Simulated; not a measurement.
input.yaml

```yaml
crystal:
  periodic: [false, false, false]
  atoms:
    - { symbol: "N", position_ang: [0.8312, -1.5905, -1.6313] }
    - { symbol: C, position_ang: [0.3449, -0.8659, -0.4429] }
    - { symbol: O, position_ang: [-0.3902, -1.7353, 0.4176] }
    - { symbol: C, position_ang: [1.3632, 0.0753, 0.2167] }
    - { symbol: Si, position_ang: [-0.216, 0.8855, -0.5815] }
    - { symbol: Si, position_ang: [-1.6311, 1.7271, 0.9931] }
    - { symbol: H, position_ang: [1.5362, -2.2234, -1.4244] }
    - { symbol: H, position_ang: [0.0466, -2.068, -2.0357] }
    - { symbol: H, position_ang: [0.2663, -2.2678, 0.9852] }
    - { symbol: H, position_ang: [2.2173, 0.3246, -0.2517] }
    - { symbol: H, position_ang: [1.3039, 0.1156, 1.3208] }
    - { symbol: H, position_ang: [0.2909, 1.7683, -1.6553] }
    - { symbol: H, position_ang: [-2.9083, 2.2975, 0.3502] }
    - { symbol: H, position_ang: [-2.0848, 0.703, 2.0075] }
    - { symbol: H, position_ang: [-0.9918, 2.8034, 1.761] }
magnetization:
  spin_polarized: true
basis:
  gaussian: { orbitals: STO-3G }
hamiltonian:
  xc: b3lyp
  dispersion: d4
relax:
  f_tol: 0.02
  max_steps: 40
```

Launched with:

```bash
$ dft run input.yaml --threads 1 --pin off --max-ram 2048MiB --backend cpu --events-out ev --progress --plain --runs-dir out
```

Hardware: 1 thread of Arm Neoverse V1 (shared host).

Question: Roughly how long does this run take, and how much memory?

Answer: 2.6 min, with a peak of 0.19 GiB, for 24 ionic steps.
